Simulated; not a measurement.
Values are calculated unless marked as measured or tabulated.
Fm15+, configuration [Hg] 5f5.

Level of theory: scalar-relativistic Kohn-Sham, PBE, spin-polarised, spherical densities, finite nucleus; open shells are filled with parallel spins first (spin-orbit coupling, left out, can overturn this in heavy ions); Fermi nuclear charge, rms radius 5.89 fm (estimated from 0.836 A^(1/3) + 0.57 fm) (a radial shooting solver on a logarithmic mesh with Libxc functionals).

Energy parts (Ry):
part                        energy
total                  -69253.3079
kinetic                 84644.1018
electron-nucleus      -176430.1116
Hartree                 23610.7718
exchange-correlation    -1078.0700

Orbitals (lengths in bohr, moments of r in powers of bohr; r(90%) holds 90 % of the orbital's charge):
| orbital | occ. | eigenvalue (Ry) | <r> | <1/r> | r(90%) |
|---|---|---|---|---|---|
| 1s down | 1 | -10499.54 | 0.01200 | 143.7 | 0.0225 |
| 1s up | 1 | -10499.54 | 0.01200 | 143.7 | 0.0225 |
| 2s up | 1 | -2046.347 | 0.05032 | 33.95 | 0.0790 |
| 2s down | 1 | -2046.344 | 0.05032 | 33.95 | 0.0790 |
| 2p up | 3 | -1649.307 | 0.04811 | 26.91 | 0.0789 |
| 2p down | 3 | -1649.304 | 0.04811 | 26.91 | 0.0789 |
| 3s up | 1 | -546.1064 | 0.1301 | 12.40 | 0.191 |
| 3s down | 1 | -546.0260 | 0.1301 | 12.40 | 0.191 |
| 3p up | 3 | -437.9436 | 0.1364 | 10.46 | 0.204 |
| 3p down | 3 | -437.8577 | 0.1364 | 10.46 | 0.204 |
| 3d up | 5 | -355.8366 | 0.1246 | 9.593 | 0.193 |
| 3d down | 5 | -355.7687 | 0.1246 | 9.594 | 0.193 |
| 4s up | 1 | -161.2120 | 0.2792 | 5.441 | 0.399 |
| 4s down | 1 | -161.1630 | 0.2792 | 5.440 | 0.399 |
| 4p up | 3 | -125.9577 | 0.3044 | 4.672 | 0.439 |
| 4p down | 3 | -125.9171 | 0.3044 | 4.671 | 0.439 |
| 4d up | 5 | -94.66141 | 0.3144 | 4.215 | 0.464 |
| 4d down | 5 | -94.61492 | 0.3144 | 4.215 | 0.463 |
| 4f up | 7 | -63.06822 | 0.3038 | 3.878 | 0.466 |
| 4f down | 7 | -62.99237 | 0.3037 | 3.878 | 0.465 |
| 5s up | 1 | -53.07193 | 0.5631 | 2.534 | 0.791 |
| 5s down | 1 | -52.83049 | 0.5618 | 2.542 | 0.790 |
| 5p up | 3 | -41.60500 | 0.6338 | 2.169 | 0.896 |
| 5p down | 3 | -41.30324 | 0.6322 | 2.176 | 0.894 |
| 5d up | 5 | -30.59050 | 0.7142 | 1.864 | 1.02 |
| 5d down | 5 | -30.24863 | 0.7127 | 1.870 | 1.02 |
| 6s up | 1 | -22.75147 | 1.083 | 1.257 | 1.50 |
| 6s down | 1 | -22.44063 | 1.088 | 1.249 | 1.51 |
| 5f up | 5 | -19.95961 | 0.8492 | 1.508 | 1.25 |
| 5f down | 0 | -19.60264 | 0.8505 | 1.508 | 1.26 |
| 6p up | 0 | -18.91258 | 1.229 | 1.087 | 1.70 |
| 6p down | 0 | -18.66089 | 1.237 | 1.077 | 1.72 |
| 6d up | 0 | -14.97408 | 1.420 | 0.9324 | 1.98 |
| 6d down | 0 | -14.78855 | 1.432 | 0.9220 | 1.99 |
| 7s up | 0 | -12.80942 | 1.828 | 0.7416 | 2.50 |
| 7s down | 0 | -12.68386 | 1.837 | 0.7385 | 2.51 |

The highest occupied level is 5f up at -271.56 eV. The density falls to 0.001 e/bohr^3 at r = 2.15 bohr. For comparison, the ionisation energy in NIST's Atomic Spectra Database is 300 eV (theoretical). In exact Kohn-Sham theory the highest level is minus the ionisation energy, but local and semilocal functionals leave it too shallow, through self-interaction and a potential that decays too fast; potentials with the right tail come closer. Summed over all electrons, <r^2> = 19.68 bohr^2, which gives a Langevin (diamagnetic) susceptibility term of -15.6 x 10^-6 cm^3/mol.

The calculation behind this took 0.27 s of wall time on one thread (processor not recorded).
